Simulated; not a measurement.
Reaction (cleavage of the Si–Si bond): `CO[Si](O)([SiH3])Cl` + `OB(Cl)CF` → `FCB(Cl)O[SiH3]` + `CO[SiH](O)Cl`

Calculated with an electronic-structure code (gas phase, PBE0-D4/def2-TZVP geometries, no zero-point term in ΔE). CCSD(T)/CBS is the MP2 limit (def2-TZVPP, def2-QZVPP) plus CCSD(T) − MP2 in def2-TZVPP, frozen cores. One conformer a species, not always the lowest.

`CO[Si](O)([SiH3])Cl`:

```xyz
13

C    -0.207   -0.498   -2.058
O     0.443    0.409   -1.193
Si   -0.017    0.802    0.320
O     0.860    2.085    0.799
Si    0.259   -0.901    1.891
Cl   -2.031    1.286    0.240
H     0.314   -0.480   -3.016
H    -1.251   -0.215   -2.215
H    -0.173   -1.519   -1.662
H     0.878    2.861    0.234
H    -0.295   -0.479    3.203
H    -0.476   -2.106    1.419
H     1.697   -1.245    2.041
```

`OB(Cl)CF`:

```xyz
8

O    -1.437    0.846   -0.476
B    -0.486   -0.107   -0.566
Cl   -0.618   -1.259   -1.875
C     0.704   -0.184    0.471
F     1.593   -1.210    0.238
H    -1.323    1.455    0.258
H     0.303   -0.303    1.487
H     1.265    0.762    0.464
```

`FCB(Cl)O[SiH3]`:

```xyz
11

F     1.955   -1.775    0.167
C     1.481   -1.098   -0.940
B     0.296   -0.123   -0.599
Cl   -0.387    0.800   -1.959
O    -0.189    0.020    0.633
Si   -1.405    0.948    1.294
H     2.312   -0.539   -1.391
H     1.162   -1.833   -1.690
H    -1.426    0.622    2.736
H    -1.102    2.383    1.087
H    -2.698    0.594    0.661
```

`CO[SiH](O)Cl`:

Cartesian coordinates in Å:
```
C 0.869 -0.193 1.381
O 0.708 0.130 0.016
Si -0.698 0.346 -0.766
O -0.408 0.479 -2.355
Cl -1.912 -1.266 -0.357
H 0.336 -1.114 1.634
H 1.934 -0.337 1.568
H 0.508 0.615 2.024
H -1.416 1.562 -0.353
H 0.079 -0.222 -2.793
```

```
        level  ΔE (kcal/mol)
 HF/CBS(def2)          -32.7
MP2/CBS(def2)          -27.0
```

**Question.** What does CCSD(T)/CBS give? (Best estimate.)

**Answer.** The calculation gave: -25.2 kcal/mol. The listed levels differ from it by -7.5, -1.8 kcal/mol.

Largest T1 diagnostic among the species: 0.012.

In def2-TZVPP, CCSD(T) changes the Hartree–Fock value by +7.0 kcal/mol (the triples alone add +1.0 kcal/mol) and MP2 changes it by +5.2 kcal/mol. From PBE to PBE0 (25 % exact exchange), in def2-TZVPP and without D4, ΔE moves by −2.3 kcal/mol. The D4 term adds +0.9 kcal/mol with B3LYP and +0.5 kcal/mol with PBE0; it sums over pairs of atoms, weighted by their polarisabilities, and B3LYP, whose exchange is more repulsive, gets the larger term.

B3LYP here is the variant with VWN-RPA as its local correlation; programs differ in this.

CCSD(T)/CBS has its own doubt, a few kJ/mol and more with outer-core shells, so smaller differences from it don't rank the levels.

Wall-clock times of runs on species here (8 to 13 atoms): PBE0-D4/def2-TZVPP single point (4 runs), 3 to 5.5 s each on 2 to 4 threads, plus one NVIDIA H100 GPU for one of the runs; MP2/def2-QZVPP single point (4 runs), 3.5 to 22 s each on 2 to 4 threads, plus one NVIDIA H100 GPU for 2 of the runs; PBE0-D4/def2-TZVP relaxation (4 runs), 33 to 53 s each on 2 to 4 threads, plus one NVIDIA H100 GPU for 2 of the runs; CCSD(T)/def2-TZVPP single point (4 runs), 3.9 s to 3.9 min each on 2 to 4 threads, plus one NVIDIA H100 GPU for 2 of the runs; PBE0-D4/def2-TZVP vibrational analysis, 2 min on 2 threads. They ran on AMD EPYC 7R13 or Arm Neoverse V2. The hosts and some GPUs were shared, and the program was a development build.
